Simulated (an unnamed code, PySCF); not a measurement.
Process, species as SMILES: SC1CCCCC1 -> SC1C[CH]CCC1 + H atom (the C-H bond at the site shown breaks; other sites are not compared here)
Geometries: B3LYP-D3(BJ)/def2-TZVP minima from the unnamed code, one conformer each, not searched for the lowest. Frequencies are from the unnamed code or PySCF.

Wanted: bond dissociation energy (0 K, with B3LYP-D3(BJ) harmonic zero-point energies), in kJ/mol. Correlated levels leave the core frozen unless marked. Open shells are spin-unrestricted. No spin-orbit coupling. Non-relativistic. CBS marks a two-point X^-3 extrapolation of the correlation energy; Hartree-Fock from the larger set. [CCSD(T)-MP2]/basis is that difference in the basis named.

Level to compare with: RI-MP2/CBS(cc-pV(T+d)Z,cc-pV(Q+d)Z)+[CCSD(T)-MP2]/cc-pV(T+d)Z (unnamed code), 409.8 kJ/mol. It is a level with limits of its own, and the differences hold the functionals' basis error too.

Task: Rank these functionals by how close they come to RI-MP2/CBS(cc-pV(T+d)Z,cc-pV(Q+d)Z)+[CCSD(T)-MP2]/cc-pV(T+d)Z, closest first: revPBE/def2-TZVPD (unnamed code); r2SCAN/def2-TZVPD (unnamed code); CAM-B3LYP/def2-TZVPD (unnamed code).

Result: CAM-B3LYP/def2-TZVPD (range-separated hybrid, 394.9 kJ/mol, difference -14.9), r2SCAN/def2-TZVPD (meta-GGA, 378.9 kJ/mol, difference -30.9), revPBE/def2-TZVPD (GGA, 373.5 kJ/mol, difference -36.3)
